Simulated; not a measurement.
Reactions of CH$_{6}$BIOSi (`COB([SiH3])I`).

Gas-phase electronic energies from the program, PBE0-D4/def2-TZVP geometries. CBS: MP2 limit from def2 TZ/QZ plus the TZ coupled-cluster correction, frozen cores. This one scheme is used for every species, atoms too. DFT in def2-TZVPP. Open shells (•) are unrestricted, without spin–orbit coupling. Spin–orbit coupling would lower the free atoms: a little for B, C, O, Si; strongly for I. def2 core potentials past Kr. For I outer-core shells are correlated without core-valence functions, so the limit isn't a true one: a few kJ/mol of doubt a bond, and 10 to 20 or more in all where bonds break to atoms. Each species was taken in one conformer, which may not be the lowest.

```json
{"reaction": "`COB([SiH3])I` → `CB[SiH](O)I`", "CCSD(T)/CBS(def2) (kJ/mol)": "-75"}
{"reaction": "`COB([SiH3])I` → B• + C• + 6 H• + I• + O• + Si•", "CCSD(T)/CBS(def2) (kJ/mol)": "3802"}
{"reaction": "`COB([SiH3])I` → `CB(O)[SiH2]I`", "CCSD(T)/CBS(def2) (kJ/mol)": "?"}
{"reaction": "`COB([SiH3])I` + NH₃ → `COB(N)[SiH3]` + HI", "CCSD(T)/CBS(def2) (kJ/mol)": "-33"}
{"reaction": "`COB([SiH3])I` + H₂ → `COB[SiH3]` + HI", "CCSD(T)/CBS(def2) (kJ/mol)": "?"}
{"reaction": "`COB([SiH3])I` + `[AlH3]` → `CO[B]([AlH2])[SiH3]` + HI", "CCSD(T)/CBS(def2) (kJ/mol)": "112"}
{"reaction": "`COB([SiH3])I` → `OB([SiH3])CI`", "CCSD(T)/CBS(def2) (kJ/mol)": "7"}
{"reaction": "`COB([SiH3])I` + HCl → `COB([SiH3])Cl` + HI", "CCSD(T)/CBS(def2) (kJ/mol)": "-23"}
```

(1) Fill in the missing values. (An estimate is asked.)

Largest T1 diagnostic: 0.015, for `CO[B]([AlH2])[SiH3]`.

Answers

(1) Computed: `COB([SiH3])I` → `CB(O)[SiH2]I`: -117.1 kJ/mol; `COB([SiH3])I` + H₂ → `COB[SiH3]` + HI: +56.4 kJ/mol.

Wall times of runs on species here (2 to 13 atoms): PBE0-D4/def2-TZVPP single point (13 runs), 0.05 to 4 s each on 2 to 4 threads; PBE0-D4/def2-TZVP vibrational analysis (6 runs), 0.15 s to 2 min each on 2 threads; PBE0-D4/def2-TZVP relaxation (13 runs), 0.15 to 52 s each on 2 to 4 threads; CCSD(T)/def2-TZVPP single point (13 runs), 0.1 s to 6.7 min each on 2 to 4 threads. They ran on various AMD EPYC, Arm Neoverse and Intel Xeon processors (where recorded). Some hosts were shared, so the times are rough. The program was a development build.
